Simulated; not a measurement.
Re V, 71 electrons, occupied as [Xe] 4f14 5d3. Method: Dirac Kohn-Sham, exchange-only B88, spin-unpolarised, spherical densities, finite nucleus; open shells fill j = l - 1/2 first; Fermi nuclear charge, rms radius 5.3698 fm; computed with a radial shooting solver on a logarithmic mesh with Libxc functionals.

Unscreened Slater integrals over Kohn-Sham orbitals (eV). Large and small components are both included. Empty in this configuration: 5d5/2.

F0(5d3/2,5d3/2): 15.443
F2(5d3/2,5d3/2): 8.1439
F0(5d3/2,4f7/2): 19.715
F2(5d3/2,4f7/2): 4.8500
G3(5d3/2,4f7/2): 1.6401
G5(5d3/2,4f7/2): 1.2864
F0(5d3/2,5p3/2): 17.280
F2(5d3/2,5p3/2): 8.7597
G1(5d3/2,5p3/2): 10.725
G3(5d3/2,5p3/2): 6.6519
F0(5d3/2,4f5/2): 19.746
F2(5d3/2,4f5/2): 4.7827
G1(5d3/2,4f5/2): 1.7825
G3(5d3/2,4f5/2): 1.5947
F0(5d3/2,5d5/2): 15.253
F2(5d3/2,5d5/2): 8.0427
G2(5d3/2,5d5/2): 8.0350
G4(5d3/2,5d5/2): 5.3528
F0(4f7/2,4f7/2): 42.950
F2(4f7/2,4f7/2): 20.884
F4(4f7/2,4f7/2): 13.200
F6(4f7/2,4f7/2): 9.5248
F0(4f7/2,5p3/2): 24.695
F2(4f7/2,5p3/2): 7.7644
G2(4f7/2,5p3/2): 3.2449
G4(4f7/2,5p3/2): 2.6635
F0(4f7/2,4f5/2): 43.261
F2(4f7/2,4f5/2): 21.036
F4(4f7/2,4f5/2): 13.297
G2(4f7/2,4f5/2): 20.949
G4(4f7/2,4f5/2): 13.245
G6(4f7/2,4f5/2): 9.5582
F0(4f7/2,5d5/2): 19.281
F2(4f7/2,5d5/2): 4.6202
F4(4f7/2,5d5/2): 2.1875
G1(4f7/2,5d5/2): 1.7040
G3(4f7/2,5d5/2): 1.5299
G5(4f7/2,5d5/2): 1.2040
F0(5p3/2,5p3/2): 20.142
F2(5p3/2,5p3/2): 10.890
F0(5p3/2,4f5/2): 24.752
F2(5p3/2,4f5/2): 7.6798
G2(5p3/2,4f5/2): 3.1448
G4(5p3/2,4f5/2): 2.5938
F0(5p3/2,5d5/2): 16.999
F2(5p3/2,5d5/2): 8.5220
G1(5p3/2,5d5/2): 10.286
G3(5p3/2,5d5/2): 6.3815
F0(4f5/2,4f5/2): 43.578
F2(4f5/2,4f5/2): 21.195
F4(4f5/2,4f5/2): 13.399
F0(4f5/2,5d5/2): 19.310
F2(4f5/2,5d5/2): 4.5553
F4(4f5/2,5d5/2): 2.1433
G1(4f5/2,5d5/2): 1.6388
G3(4f5/2,5d5/2): 1.4837
G5(4f5/2,5d5/2): 1.1704
F0(5d5/2,5d5/2): 15.071
F2(5d5/2,5d5/2): 7.9547
F4(5d5/2,5d5/2): 5.2992

Timing: the calculation behind this needed 0.25 s on one thread (processor not recorded).
